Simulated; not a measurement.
Species: Dy XVIII. Configuration: [Kr] 4d10 4f3.

Method: non-relativistic Kohn-Sham, LDA (Slater exchange, Perdew-Wang correlation), spin-unpolarised, spherical densities, point nucleus; relativity is left out, which matters for an element this heavy; computed with a radial shooting solver on a logarithmic mesh with Libxc functionals.

Energy parts (eV):
total: -314019.56
kinetic: 313908.78
electron-nucleus: -725925.54
Hartree: 104261.04
exchange-correlation: -6263.83

Orbitals (lengths in bohr, moments of r in powers of bohr; r(90%) holds 90 % of the orbital's charge):
| orbital | occ. | eigenvalue (eV) | r(90%) |
|---|---|---|---|
| 1s | 2 | -50562.60 | 0.0409 |
| 2s | 2 | -8443.660 | 0.150 |
| 2p | 6 | -8068.021 | 0.134 |
| 3s | 2 | -2186.342 | 0.366 |
| 3p | 6 | -2017.496 | 0.359 |
| 3d | 10 | -1701.708 | 0.331 |
| 4s | 2 | -726.3817 | 0.782 |
| 4p | 6 | -658.1683 | 0.801 |
| 4d | 10 | -535.2429 | 0.840 |
| 4f | 3 | -379.9852 | 0.904 |

The highest occupied level is 4f at -379.99 eV. For comparison, the ionisation energy in NIST's Atomic Spectra Database is 399 eV (theoretical). In exact Kohn-Sham theory the highest level is minus the ionisation energy, but local and semilocal functionals leave it too shallow, through self-interaction and a potential that decays too fast; potentials with the right tail come closer.

Beside tabulated values, note that spin-unpolarised runs miss the spin-polarisation part of the exchange energy of open shells.

The calculation behind this took 0.08 s (wall time) on one thread (processor not recorded).
